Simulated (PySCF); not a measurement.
# SiGe3H9O2F

The system: SiGe3H9O2F, a molecule; neutral, singlet. The structure, one conformer, was relaxed in the gas phase by PBE0-D3(BJ)/def2-SVP. No frequency run checks that it is a minimum.

SMILES: F[Si]([GeH3])([O][GeH3])[O][GeH3]

```xyz
16

Si   -0.253    0.456   -0.205
Ge   -1.620    1.841   -1.537
O     1.249    0.340   -0.847
Ge    2.857    0.018   -0.130
O    -0.966   -1.005    0.009
Ge   -1.246   -2.043    1.438
F    -0.075    1.093    1.292
H    -1.011    3.247   -1.684
H    -1.784    1.226   -2.938
H    -3.013    1.975   -0.896
H     2.712   -1.103    0.915
H     3.359    1.318    0.517
H     3.747   -0.414   -1.302
H    -2.167   -1.292    2.413
H    -1.913   -3.310    0.889
H     0.113   -2.358    2.088
```
(Å; atoms numbered from 1)

Shieldings: GIAO PBE0/pcSseg-1. Shifts are against computed references at the same level: H TMS (σ 31.27 ppm), Si TMS (σ 352.0 ppm). Core levels by delta-SCF with SCAN, pcX-2 on the ionised atom and pcseg-1 elsewhere, spin-free X2C (2p3/2 is the spin-free 2p value less a third of a first-order spin-orbit splitting); from the vacuum level, for chosen atoms.

Task: Give the shieldings and core levels atom by atom.

Result: 
| atoms | bonded to | σ (ppm) | δ (ppm) | core level (eV) |
| --- | --- | --- | --- | --- |
| Si1 | 1 F + 1 Ge + 2 O | 384.7 | -32.7 | 2p3/2 107.98 |
| Ge2 | 1 Si + 3 H | 1695.8 | - | - |
| O3 | 1 Ge + 1 Si | 273.0 | - | 1s 537.44 |
| Ge4 | 1 O + 3 H | 1417.7 | - | - |
| O5 | 1 Ge + 1 Si | 273.8 | - | 1s 537.42 |
| Ge6 | 1 O + 3 H | 1413.6 | - | - |
| F7 | 1 Si | 294.8 | - | 1s 691.84 |
| H8 H9 H10 | 1 Ge | 27.92 | 3.35 | - |
| H11 H12 H13 | 1 Ge | 26.01 | 5.26 | - |
| H14 H15 H16 | 1 Ge | 26.02 | 5.25 | - |

Values are those of this one static structure, with the three H of a rotating XH3 group averaged; atoms that internal rotation interchanges would show their mean in an NMR spectrum.

Task: By CAM-B3LYP/def2-SVPD (TDDFT singlets, Tamm-Dancoff triplets, ionisation by delta-SCF), where does absorption start, and what does vertical ionisation take?

Result: The lowest singlet lies at 7.21 eV (f 0.138), the lowest triplet at 6.65 eV; vertical ionisation takes 10.21 eV.

Shieldings and excitations lack spin-orbit coupling, which matters at and next to atoms heavier than Zn.

Time and hardware: 3 timed runs behind this (inputs of 16 atoms) took 58 s to 9.6 min of wall time each, on one thread of Arm Neoverse V1. Among them: PBE0/pcSseg-1 NMR shielding, 81 s; TDDFT CAM-B3LYP/def2-SVPD, 9.6 min. This isn't a like-for-like benchmark. The hosts were shared with other jobs.
